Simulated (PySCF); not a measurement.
CH$_{4}$BCl$_{2}$FO, singlet, geometry from GFN2-xTB; PySCF with M062X/6-31G, ddCOSMO(2-propanol).

The PySCF input:
```python
from pyscf import gto, scf, dft, solvent

mol = gto.M(
    atom='''
B     0.416223    0.316110   -0.062505
F     1.711518    0.613408   -0.263843
Cl   -0.310408    0.987830    1.427367
Cl   -0.592819    0.444922   -1.576719
C    -0.710863   -2.047100    0.428321
O     0.524947   -1.354184    0.216042
H    -1.374886   -1.934542   -0.429782
H    -1.172884   -1.596646    1.305059
H    -0.493210   -3.097092    0.617104
H     0.976653   -1.713653   -0.564554
''',
    basis='6-31g',
    charge=0,
    spin=0,
    verbose=4,
)

mf = dft.RKS(mol)
mf.xc = 'm062x'
mf = mf.ddCOSMO()
mf.with_solvent.eps = 19.264
mf.kernel()
```

**Question.** Predict the main parts of the log of this PySCF run.

**Answer.** 
```
PySCF version 2.14.0

[INPUT] verbose = 4
[INPUT] num. atoms = 10
[INPUT] num. electrons = 66
[INPUT] charge = 0
[INPUT] spin (= nelec alpha-beta = 2S) = 0
[INPUT] symmetry False subgroup None
[INPUT] Mole.unit = angstrom
[INPUT] Symbol           X                Y                Z      unit          X                Y                Z       unit  Magmom
[...]
nuclear repulsion = 377.198027712825
number of shells = 42
number of NR pGTOs = 196
number of NR cGTOs = 70
basis = 6-31g
ecp = {}

******** <class 'pyscf.solvent._attach_solvent.ddCOSMORKS'> ********
method = ddCOSMORKS
initial guess = minao
damping factor = 0
level_shift factor = 0
DIIS = <class 'pyscf.scf.diis.CDIIS'>
diis_start_cycle = 1
diis_space = 8
diis_damp = 0
SCF conv_tol = 1e-09
SCF conv_tol_grad = None
SCF max_cycles = 50
direct_scf = True
direct_scf_tol = 1e-13
XC library pyscf.dft.libxc version 7.1.2
    S. Lehtola, C. Steigemann, M. J. T. Oliveira, and M. A. L. Marques,  SoftwareX 7, 1–5 (2018)
XC functionals = m062x
    Y. Zhao and D. G. Truhlar,  Theor. Chem. Acc. 120, 215 (2008)
    Y. Zhao and D. G. Truhlar,  Theor. Chem. Acc. 120, 215 (2008)
radial grids:
    Treutler-Ahlrichs [JCP 102, 346 (1995); DOI:10.1063/1.469408] (M4) radial grids

becke partition: Becke, JCP 88, 2547 (1988); DOI:10.1063/1.454033
pruning grids: <function nwchem_prune>
grids dens level: 3
symmetrized grids: False
atomic radii adjust function: <function treutler_atomic_radii_adjust>
small_rho_cutoff = 0
******** <class 'pyscf.solvent.ddcosmo.ddCOSMO'> ********
lebedev_order = 17 (110 grids per sphere)
lmax = 6
eta = 0.1
eps = 19.264
frozen = False
equilibrium_solvation = False
radial grids:
    Treutler-Ahlrichs [JCP 102, 346 (1995); DOI:10.1063/1.469408] (M4) radial grids

becke partition: Becke, JCP 88, 2547 (1988); DOI:10.1063/1.454033
pruning grids: <function nwchem_prune>
grids dens level: 3
symmetrized grids: False
atomic radii adjust function: <function treutler_atomic_radii_adjust>
Set gradient conv threshold to 3.16228e-05
Initial guess from minao.
tot grids = 133504
tot grids = 133500
ddCOSMO E_diel = -0.00027077556343756
Solvent Energy = -0.00027077556343756
init E= -1161.48426054829
[...]
ddCOSMO E_diel = -0.0223339635332733
Solvent Energy = -0.0223339635332733
cycle= 1 E= -1160.62550532143  delta_E= 0.859  |g|= 0.599  |ddm|= 2.82
[...]
ddCOSMO E_diel = -0.0152112149126327
Solvent Energy = -0.0152112149126327
cycle= 2 E= -1160.64949734479  delta_E= -0.024  |g|=  0.6  |ddm|= 1.24
[...]
ddCOSMO E_diel = -0.0169490176496401
Solvent Energy = -0.0169490176496401
cycle= 3 E= -1160.71770967302  delta_E= -0.0682  |g|= 0.0486  |ddm|= 0.511
[...]
ddCOSMO E_diel = -0.0170431788661883
Solvent Energy = -0.0170431788661883
cycle= 4 E= -1160.71811908964  delta_E= -0.000409  |g|= 0.0218  |ddm|= 0.0763
[...]
ddCOSMO E_diel = -0.0170052569150767
Solvent Energy = -0.0170052569150767
cycle= 5 E= -1160.71823993813  delta_E= -0.000121  |g|= 0.00108  |ddm|= 0.0291
[...]
ddCOSMO E_diel = -0.0170045204754227
Solvent Energy = -0.0170045204754227
cycle= 6 E= -1160.71824043591  delta_E= -4.98e-07  |g|= 0.000659  |ddm|= 0.00282
[...]
ddCOSMO E_diel = -0.0170053321351099
Solvent Energy = -0.0170053321351099
cycle= 7 E= -1160.71824052001  delta_E= -8.41e-08  |g|= 0.000159  |ddm|= 0.000543
[...]
ddCOSMO E_diel = -0.0170053901477334
Solvent Energy = -0.0170053901477334
cycle= 8 E= -1160.71824052626  delta_E= -6.26e-09  |g|= 4.5e-05  |ddm|= 0.00023
[...]
ddCOSMO E_diel = -0.0170054486333676
Solvent Energy = -0.0170054486333676
cycle= 9 E= -1160.71824052684  delta_E= -5.76e-10  |g|= 8.65e-06  |ddm|= 5.85e-05
[...]
ddCOSMO E_diel = -0.0170054046622974
Solvent Energy = -0.0170054046622974
Extra cycle  E= -1160.71824052686  delta_E= -1.73e-11  |g|= 5.98e-06  |ddm|= 1.59e-05
converged SCF energy = -1160.71824052686
```
